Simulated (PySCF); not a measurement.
## UHF on Mt⁸⁰⁺ (meitnerium, charge +80)

Configuration: [Ar] 3d10 4s1, 2S determinant. All numbers are calculated (PySCF 2.14, the spin-free X2C one-electron Hamiltonian (Gaussian nucleus), in an even-tempered Gaussian basis (17 s from 16 bohr⁻², ratio 2.5; 14 p from 21 bohr⁻², ratio 2.5; 7 d from 37 bohr⁻², ratio 2.5; 4 f from 91 bohr⁻², ratio 2.7; 4 g from 140 bohr⁻², ratio 2.7)).

```json
{
 "Total energy": "-37054.152194 hartree",
 "One-electron energy": "-41460.8659 hartree",
 "Hartree (Coulomb) energy": "4838.5710 hartree",
 "Exchange energy": "-431.8573 hartree",
 "⟨S²⟩": "0.7500",
 "⟨L²⟩": "0.000",
 "Sum of ⟨r⟩": "2.575 bohr",
 "Sum of ⟨r²⟩": "0.3330 bohr²",
 "Time after the integrals": "of the order of 9 core-seconds"
}
```

```
shell  electrons  mean orbital energy (hartree)  rms radius, mean of both spins (bohr)
 1s α          1                    -6786.95982                                 0.0114
 1s β          1                    -6786.43401                                 0.0114
 2s α          1                    -1542.03323                                 0.0466
 2s β          1                    -1541.65875                                 0.0466
 2p α          3                    -1247.90862                                 0.0465
 2p β          3                    -1247.79379                                 0.0465
 3s α          1                     -560.78090                                  0.118
 3s β          1                     -560.30947                                  0.118
 3p α          3                     -479.38316                                  0.126
 3p β          3                     -479.19823                                  0.126
 3d α          5                     -422.98502                                  0.116
 3d β          5                     -422.87692                                  0.116
 4s α          1                     -277.10124                                  0.237
```

Spin-orbit coupling, which splits the p, d and f shells strongly at this Z, is absent.

Densities and radii are taken from the X2C orbitals without a picture-change correction, which distorts them close to the nucleus.
